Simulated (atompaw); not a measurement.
## La (Z = 57): PAW (atompaw) pseudisation with PBE, scalar-relativistic reference atom.

- Element: La
- Generator: atompaw 4.2.0.5
- Type: PAW
- Functional: PBE
- Relativity: scalar-relativistic
- Frozen core: [Kr] 4d10
- Valence charge: 11
- Reference configuration: 4f0 5s2 5p6 5d2 6s1 6p0
- Partial waves: 5s (bound): rc 2.85 bohr; 6s (bound): rc 2.85 bohr; 5p (bound): rc 2.40 bohr; 6p (bound, empty): rc 2.75 bohr; 5d (bound): rc 2.85 bohr; 5d channel at 3.5 Ry: rc 2.85 bohr; 4f (bound, empty): rc 1.85 bohr; 4f channel at 0.35 Ry: rc 1.85 bohr
- Local potential: troulliermartins scheme with l = 4 at 0.5 Ry, radius 2.70 bohr
- Core correction: smooth core density matched at 2.05 bohr
- Augmentation charge: sinc compensation charge, radius 2.05 bohr; PAW radius 2.85 bohr; waves and projectors: modrrkj vanderbiltortho

**Question.** Does the generator finish with these settings?

**Answer.** Yes, a potential is produced.

**Question.** Estimate the cutoffs (Ry, on a coarse ladder) from which the occupation-weighted sum of valence levels, in a spherical-Bessel basis at the reference potential, stays within 10 and 1 mRy of its value at 400 Ry.

**Answer.** 12 Ry and 21 Ry. The cutoffs count occupied waves only; the empty 4f level needs 30 Ry at the loose tolerance.

**Question.** Does the potential have ghost states?

**Answer.** Ghost state, extra bound levels that the all-electron valence spectrum of the same l lacks: s at -122.6 eV. A true bound ghost makes a file unfit for plane-wave use. The logarithmic derivative shows an extra or strongly shifted pseudo pole above the reference energy (d near 1.64 Ry).

**Question.** Is the overlap operator S = 1 + Σ q|β⟩⟨β| positive definite (Bessel basis up to 400 Ry)?

**Answer.** Yes: its lowest eigenvalue is 0.06 (f channel).

Cost: the atompaw run behind this needed 14 s of wall time on one thread (processor not recorded).
